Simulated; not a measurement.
CoC4. The state is a doublet with charge 0. Geometry r2SCAN-D4/def2-SVP.

```xyz
5

Co   -0.766   -2.444    1.480
C    -0.311   -0.993    0.596
C     0.697    2.230   -1.334
C     0.363    1.149   -0.701
C     0.018    0.058   -0.041
```

At PBE-D4/def2-TZVP, r2SCAN-D4/def2-TZVP, r2SCANh-D4/def2-TZVP, PBE0-D4/def2-TZVP the charge 0 doublet is spin-contaminated (final ⟨S²⟩ up to 1.80, 0.75 for a pure state). Another isomer (quartet) lies 0.26 eV lower at PBE0-D4/def2-TZVP; other spin states weren't run for this one.

Estimate the α-spin orbital energies around the gap (eV) with PBE-D4/def2-TZVP, r2SCAN-D4/def2-TZVP, r2SCANh-D4/def2-TZVP, PBE0-D4/def2-TZVP.


| orbital | PBE-D4/def2-TZVP | r2SCAN-D4/def2-TZVP | r2SCANh-D4/def2-TZVP | PBE0-D4/def2-TZVP |
| --- | --- | --- | --- | --- |
| HOMO−5 | -7.74 | -8.25 | -9.07 | -8.91 |
| HOMO−4 | -7.21 | -7.40 | -7.98 | -8.85 |
| HOMO−3 | -6.69 | -7.06 | -7.91 | -8.54 |
| HOMO−2 | -6.36 | -6.66 | -7.28 | -8.48 |
| HOMO−1 | -6.26 | -6.49 | -7.03 | -7.30 |
| HOMO | -5.94 | -5.95 | -6.26 | -6.27 |
| LUMO | -5.49 | -5.09 | -4.68 | -4.10 |
| LUMO+1 | -3.95 | -3.73 | -3.39 | -3.14 |
| LUMO+2 | -2.23 | -2.00 | -1.64 | -1.08 |
| LUMO+3 | -2.03 | -1.63 | -1.20 | -0.72 |
| LUMO+4 | 0.36 | 0.69 | 1.07 | 1.35 |
| LUMO+5 | 0.41 | 0.91 | 1.35 | 1.67 |
| β HOMO | -5.64 | -5.96 | -6.42 | -6.27 |
| β LUMO | -4.94 | -3.98 | -3.20 | -3.36 |

Wall time of the runs with 5 atoms in the input: r2SCAN-D4/def2-TZVP single point, 92 s; PBE0-D4/def2-TZVP single point, 95 s; PBE-D4/def2-TZVP single point, 2 min; r2SCANh-D4/def2-TZVP single point, 3.1 min. They ran on 4 threads of Arm Neoverse N1. The times give a sense of scale, and aren't a controlled comparison. The hosts were shared with other jobs. The program was a development build.
